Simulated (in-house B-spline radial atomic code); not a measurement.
Ionising Pu XXXIII (Pu32+) with different functionals

Computed with an all-electron radial atomic-structure program (B-spline basis): scalar-relativistic (spin-free X2C) Hamiltonian, Fermi nucleus of rms radius 5.8948 fm, spin-polarised at highest spin, spherical fractional occupations for the functionals, the average over the highest-spin determinants for Hartree-Fock. The ionisation energy is the difference of two self-consistent energies, [Kr] 4d10 4f14 5s2 → [Kr] 4d10 4f14 5s1, without Breit or QED terms; ε is the level of the shell that loses the electron (its least bound occupied spin orbital). There is no spin-orbit coupling in this Hamiltonian.

| method | rung | ΔSCF (eV) | -ε(5s) (eV) |
| --- | --- | --- | --- |
| Hartree-Fock | Hartree-Fock | ? | ? |
| LDA PW92 | LDA | 1177.04 | 1158.62 |
| SCAN | meta-GGA | 1173.84 | 1157.20 |
| TPSSh | global hybrid | ? | ? |
| BHandHLYP | global hybrid | 1172.56 | 1163.54 |
| B97-1 | global hybrid | 1174.50 | 1159.77 |

Problem. What does TPSSh give?

Solution. ΔSCF 1174.16 eV, and -ε(5s) = 1157.83 eV.

Problem. What does Hartree-Fock give?

Solution. ΔSCF 1167.12 eV, and -ε(5s) = 1167.63 eV.

Problem. How do they compare with the NIST value?

Solution. NIST lists 1180 eV ± 60 (tabulated theory, ground level to ground level). Errors run from -12.88 to -2.96 eV; all lie within about twice that uncertainty, so the table can't rank the methods. Hartree-Fock also lacks correlation.

Run times: 6 timed runs behind this needed 0.26 to 0.37 s of wall time each (median 0.29 s), on one thread (processor not recorded).
